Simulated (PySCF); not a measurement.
Br3Si(SH), Br₃HSSi.
Bonds: S1–Si2, Si2–Br3, Si2–Br4, Si2–Br5. Hydrogens: H6 on S1.

All values: wB97X-D/pcSseg-2 (PySCF, non-relativistic), on one gas-phase PBE0-D3(BJ)/def2-TZVP geometry that isn't relaxed in the solvent. The solvent is an IEF-PCM continuum (Bondi radii, 1.10 Å for H, scaled by 1.2). Specific hydrogen bonds and non-electrostatic terms are outside this model. Spin–orbit coupling is left out although an atom past zinc is present.

Gas phase at wB97X-D/pcSseg-2: HOMO -9.95 eV, LUMO 0.33 eV, dipole 1.02 D.

Q: What does the continuum do to the energy, the frontier levels and the dipole at wB97X-D/pcSseg-2 in chloroform?

A: 
| solvent | ε | E(solvent) − E(gas) (kcal/mol) | polarisation term (kcal/mol) | distortion of the solute (kcal/mol) | HOMO (eV) | LUMO (eV) | dipole (D) |
| --- | --- | --- | --- | --- | --- | --- | --- |
| chloroform | 4.711 | -1.84 | -2.03 | 0.19 | -9.82 | 0.44 | 1.35 |

The polarisation term is half the interaction of the solute with the surface charges that it induces; the rest is the cost of distorting the solute's density. The sum is the electrostatic part of solvation alone.

Q: Which radius a makes the point-dipole formula ΔE = −[(ε − 1)/(2ε + 1)]·μ²/a³ give the value in chloroform, with the gas-phase dipole?

A: μ = 0.401 au and |ΔE| = 0.00294 Eh give a = 1.42 Å; the farthest nucleus lies 2.50 Å from the centroid of the nuclei, so such a sphere wouldn't even hold the nuclei. The formula assumes a rigid point dipole at the centre of a sphere.

The run took 2.3 min on Arm Neoverse N1, one thread, shared host, and the process peaked at 1.6 GiB of memory. This is the whole shielding run at wB97X-D/pcSseg-2 in chloroform, SCF included.

Conformer computed: `[SH:1][Si:2]([Br:3])([Br:4])[Br:5]`: H–S1–Si2–Br3 63°.

wB97X-D is run here without its empirical dispersion term; that term would change no orbital, density or response property at a fixed geometry.
